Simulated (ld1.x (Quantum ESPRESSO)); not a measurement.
Building the PAW potential for Tc (revPBE, fully relativistic).

- Element: technetium (Tc)
- Generator: ld1.x (Quantum ESPRESSO) 7.5
- Type: PAW
- Functional: revPBE
- Relativity: fully relativistic
- Frozen core: [Kr]
- Valence charge: 7
- Reference configuration: 4d5 5s1 5p1
- Partial waves: 5s (bound): rcut 2.35, rcutus 3.00 bohr; 5s channel at 0.05 Ry: rcut 2.35, rcutus 3.00 bohr; 5p (bound): rcut 2.50, rcutus 3.30 bohr; 5p channel at 0.3 Ry: rcut 2.50, rcutus 3.30 bohr; 4d (bound): rcut 1.35, rcutus 1.85 bohr; 4d channel at 0.05 Ry: rcut 1.35, rcutus 1.85 bohr
- Local potential: all-electron potential smoothed inside 2.30 bohr (lloc = -1)
- Core correction: Bessel-smoothed model core inside 1.15 bohr
- Augmentation charge: PSQ, inside the norm-conserving radii

Open shells are filled in proportion to 2j + 1 (rel_dist='average').

All-electron outer shells of the reference configuration (revPBE, scalar-relativistic, ld1.x):

| shell | level (eV) | outermost node (bohr) | outermost maximum (bohr) |
| --- | --- | --- | --- |
| 4s | -74.83 | 0.50 | 0.95 |
| 4p | -46.80 | 0.51 | 1.03 |
| 4d | -8.01 | 0.50 | 1.27 |
| 5s | -5.89 | 1.28 | 2.69 |
| 5p | -2.04 | 1.45 | 3.58 |

Question: Is a potential produced?

Answer: No. ld1.x (Quantum ESPRESSO) 7.5 stopped with "new_paw_hamiltonian: negative rho": the spherical valence density built from the smooth waves and the augmentation charge turned negative at some radius.

Cost: the calculation behind this lasted 0.27 s of wall time on one thread (processor not recorded).
